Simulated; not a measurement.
## A barrier at the coupled-cluster level

Start structure (C2H9ClSi, closed shell), relaxed at PBE0-D4/def2-TZVP:

Si1  (-1.267, -0.159, 1.838)
Cl2  (-0.183, -1.893, 1.560)
H3  (-2.701, -0.539, 1.847)
H4  (-0.890, 0.381, 3.167)
C5  (-0.889, 1.047, 0.478)
H6  (1.333, -1.113, -1.032)
C7  (1.674, -0.547, -1.897)
H8  (-1.151, 0.628, -0.495)
H9  (-1.464, 1.965, 0.626)
H10  (0.172, 1.301, 0.469)
H11  (0.823, -0.304, -2.534)
H12  (2.152, 0.375, -1.565)
H13  (2.390, -1.142, -2.463)
(Å)

The step: CH₅ClSi ([CH3][SiH2][Cl]) + CH₄ → C₂H₈Si (C[SiH2]C) + HCl; bonds formed: Si1–C7, Cl2–H6; bonds broken: Si1–Cl2, H6–C7. Basis: def2-TZVPP and def2-QZVPP; cores frozen in the correlated methods. Extrapolation: Hartree–Fock as exp(−7.88 √X), correlation as X^−2.97. Energies below are by CCSD(T) at an estimated basis limit (MP2 extrapolated from triple and quadruple zeta, plus CCSD(T) − MP2 in triple zeta).

(1) What are the electronic barrier and the energy of the step, from the start structure to the end structure? (An estimate is asked for; the value comes from the calculation.)

T1 diagnostic: at most 0.011.

## Answers

(1) By the calculation: Barrier 67.55 kcal/mol; step energy 24.66 kcal/mol (uphill); reverse barrier, their difference, 42.89 kcal/mol. Barrier and step energy count from the start structure, the reverse barrier from the end structure.

The saddle point: One imaginary mode of 465i cm⁻¹.
```json
{"pair": "Si1–C7", "start (Å)": "4.77", "saddle (Å)": "2.17", "end (Å)": "1.87"}
{"pair": "Cl2–H6", "start (Å)": "3.10", "saddle (Å)": "1.79", "end (Å)": "1.29"}
{"pair": "Si1–Cl2", "start (Å)": "2.06", "saddle (Å)": "2.59", "end (Å)": "3.88"}
{"pair": "H6–C7", "start (Å)": "1.09", "saddle (Å)": "1.23", "end (Å)": "3.35"}
```

Zero-point energy (harmonic, PBE0-D4): ZPE is 63.15 kcal/mol at the start and 61.97 kcal/mol at the saddle, so the barrier goes from 67.55 to 66.37 kcal/mol.

Labels in which every atom is bracketed show which atoms are joined, not bond orders.

For scale, one of the runs: CCSD(T)/def2-TZVPP, 272 basis functions, launched by `dft run in.yaml --threads 8 --pin off --events-out ev --progress --plain --max-ram 19148MiB`. Time: 29 s of wall clock on 8 CPU threads of an Intel Xeon 6975P-C; the host was shared. Peak host memory: 7.6 GiB.
